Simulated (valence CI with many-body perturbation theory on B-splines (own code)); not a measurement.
# Ladder of approximations for Es⁹¹⁺

Computed by valence CI with perturbative core correlation (CI+MBPT): six valence electrons over a frozen Dirac-Fock core [He], radial functions for each j: 9 s, 9 p, 8 d, 6 f, 3 g, 1 h, with the one-electron correlation potential Σ1, the two-electron term Σ2, the three-electron term Σ3, Breit, model QED; selected CI, second order for the rest, scaled by the run's own slope (own B-spline code, finite nucleus).

No measured spectrum was set against this ion. As an estimate, large intervals hold to a few tenths of a per cent, small ones and those within an open d or f shell to about a per cent. Among the levels kept, up to 1900 cm⁻¹ of a level comes from second order outside the variational space, and about a tenth of that is noise between levels of different J, which matters for small intervals.

Each rung adds one term. CI alone is the Dirac-Coulomb CI over the frozen core; QED comes last and gives the full result, which names the levels. Energies are above (2s^2 2p1/2^2 2p3/2^2) J=2 on the same rung, in eV.

Levels are named by their leading jj configuration (3d3/2^4 stands for four electrons in 3d with j = 3/2), which in mixed levels can hold well under half, so a name can repeat and another be missing. Letters in brackets count levels of one name in rising energy.

| Level | CI alone | Σ1 | Σ2 | Σ3 | Breit | QED | Full |
| --- | --- | --- | --- | --- | --- | --- | --- |
| (2s^2 2p1/2^2 2p3/2^2) J=0 | 74 | 0.0 | +0.4 | -0.1 | +21.8 | -0.1 | 96 |
| (2s^2 2p1/2 2p3/2^3) J=1 | 5766 | +0.6 | +0.3 | -0.2 | -59.2 | +1.5 | 5709 |
| (2s^2 2p1/2 2p3/2^3) J=2 | 5801 | +0.6 | +0.3 | -0.3 | -79.1 | +1.5 | 5724 |
| (2s 2p1/2^2 2p3/2^3) J=2 | 6437 | -0.1 | -0.5 | -0.5 | -20.8 | -50.0 | 6365 |
| (2s 2p1/2^2 2p3/2^3) J=1 | 6560 | -0.1 | -0.7 | -0.7 | -11.0 | -50.1 | 6497 |
| (2s^2 2p3/2^4) J=0 | 11618 | +1.2 | +0.7 | -0.5 | -119.2 | +2.5 | 11503 |
| (2s 2p1/2 2p3/2^4) J=0 | 12227 | +0.5 | +0.1 | -0.6 | -75.1 | -48.7 | 12103 |
| (2s 2p1/2 2p3/2^4) J=1 | 12287 | +0.5 | -0.2 | -0.7 | -90.3 | -48.7 | 12147 |
| (2p1/2^2 2p3/2^4) J=0 | 13047 | -0.1 | -0.9 | -1.0 | -26.0 | -99.9 | 12919 |
| (2s^2 2p1/2^2 2p3/2 3s) J=2 | 15241 | +0.2 | +0.2 | -0.3 | -20.1 | +6.9 | 15227 |
| (2s^2 2p1/2^2 2p3/2 3s) J=1 | 15253 | +0.2 | +0.2 | -0.3 | -19.0 | +6.9 | 15241 |
| (2s^2 2p1/2^2 2p3/2 3p1/2) J=2 | 15441 | +0.1 | +0.1 | -0.3 | -6.9 | -8.1 | 15426 |
| (2s^2 2p1/2^2 2p3/2 3p1/2) J=1 | 15436 | +0.1 | +0.2 | -0.3 | -0.8 | -8.1 | 15427 |
| (2s^2 2p1/2^2 2p3/2 3p3/2) J=3 | 17109 | +0.2 | +0.3 | -0.3 | -27.5 | -7.2 | 17075 |
| (2s^2 2p1/2^2 2p3/2 3p3/2) J=1 | 17109 | +0.2 | +0.2 | -0.3 | -25.5 | -7.2 | 17076 |
| (2s^2 2p1/2^2 2p3/2 3p3/2) J=2 | 17151 | +0.2 | +0.1 | -0.3 | -24.2 | -7.3 | 17120 |
| (2s^2 2p1/2^2 2p3/2 3p3/2) J=0 | 17184 | +0.2 | +0.5 | -0.3 | -15.7 | -7.3 | 17161 |
| (2s^2 2p1/2^2 2p3/2 3d3/2) J=2 | 17281 | +0.3 | +0.2 | -0.3 | -23.4 | -10.0 | 17248 |
| (2s^2 2p1/2^2 2p3/2 3d3/2) J=3 | 17297 | +0.3 | +0.3 | -0.3 | -29.3 | -10.0 | 17258 |
| (2s^2 2p1/2^2 2p3/2 3d3/2) J=1 | 17298 | +0.3 | +0.2 | -0.3 | -22.9 | -10.0 | 17265 |
| (2s^2 2p1/2^2 2p3/2 3d3/2) J=0 | 17298 | +0.3 | +0.6 | -0.3 | -12.1 | -10.0 | 17276 |
| (2s^2 2p1/2^2 2p3/2 3d5/2) J=4 | 17652 | +0.3 | +0.5 | -0.3 | -34.7 | -9.2 | 17608 |
| (2s^2 2p1/2^2 2p3/2 3d5/2) J=2 | 17667 | +0.3 | +0.2 | -0.3 | -31.9 | -9.2 | 17626 |
| (2s^2 2p1/2^2 2p3/2 3d5/2) J=3 | 17690 | +0.3 | +0.2 | -0.3 | -36.0 | -9.2 | 17645 |
| (2s^2 2p1/2^2 2p3/2 3d5/2) J=1 | 17704 | +0.3 | +0.2 | -0.3 | -28.2 | -9.2 | 17667 |
| (2s^2 2p1/2 2p3/2^2 3s) J=2 [a] | 21008 | +0.8 | +0.6 | -0.5 | -90.9 | +8.4 | 20927 |
| (2s^2 2p1/2 2p3/2^2 3s) J=1 [a] | 21027 | +0.8 | +0.5 | -0.5 | -91.4 | +8.4 | 20945 |
| (2s^2 2p1/2 2p3/2^2 3s) J=3 | 21055 | +0.8 | +0.5 | -0.5 | -117.9 | +8.4 | 20946 |
| (2s^2 2p1/2 2p3/2^2 3s) J=2 [b] | 21067 | +0.8 | +0.5 | -0.5 | -114.0 | +8.4 | 20962 |
| (2s^2 2p1/2 2p3/2^2 3s) J=0 | 21111 | +0.8 | +0.8 | -0.5 | -80.7 | +8.3 | 21040 |
| (2s^2 2p1/2 2p3/2^2 3s) J=1 [b] | 21119 | +0.8 | +0.6 | -0.5 | -84.9 | +8.4 | 21043 |

The middle columns are the shifts that each term adds.

Task: How does the ionisation energy move along the ladder, and which term matters most?

Result: CI alone 30706, + Σ1 30707, + Σ2 30707, + Σ3 30707, + Breit 30670, + QED 30660 eV. The largest step is Breit, -36 eV. NIST lists 30700 ± 300 eV (theoretical).

Timing: the run behind this took 4.7 min of wall time on one thread of Intel Xeon at 2.3 GHz. The host was shared, so the time is rough.
